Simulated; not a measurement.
Se III, configuration [Ar] 3d10 4s2 4p2.

Calculated with a radial shooting solver on a logarithmic mesh with Libxc functionals: Dirac Kohn-Sham, PBE, spin-unpolarised, spherical densities, point nucleus; open shells are shared between the two j in proportion to 2j + 1.

Energy parts (eV):
total: -66095.488
kinetic: 67682.109
electron-nucleus: -158878.593
Hartree: 27475.605
exchange-correlation: -2374.608

Orbitals (lengths in bohr, moments of r in powers of bohr; r(max) is where P^2 peaks):
1s1/2: occ. 2; eigenvalue (eV) -12524.14; r(max) 0.02880
2s1/2: occ. 2; eigenvalue (eV) -1629.361; r(max) 0.1645
2p1/2: occ. 2; eigenvalue (eV) -1464.050; r(max) 0.1296
2p3/2: occ. 4; eigenvalue (eV) -1422.285; r(max) 0.1327
3s1/2: occ. 2; eigenvalue (eV) -236.1791; r(max) 0.5023
3p1/2: occ. 2; eigenvalue (eV) -179.6383; r(max) 0.4947
3p3/2: occ. 4; eigenvalue (eV) -173.7618; r(max) 0.5033
3d3/2: occ. 4; eigenvalue (eV) -76.3309; r(max) 0.4511
3d5/2: occ. 6; eigenvalue (eV) -75.4335; r(max) 0.4538
4s1/2: occ. 2; eigenvalue (eV) -37.6284; r(max) 1.473
4p1/2: occ. 0.666667; eigenvalue (eV) -25.8088; r(max) 1.676
4p3/2: occ. 1.33333; eigenvalue (eV) -25.2939; r(max) 1.703

The highest occupied level is 4p3/2 at -25.294 eV. The density falls to 0.001 e/bohr^3 at r = 3.58 bohr.

The run behind this took 0.15 s of wall time on one thread (processor not recorded).
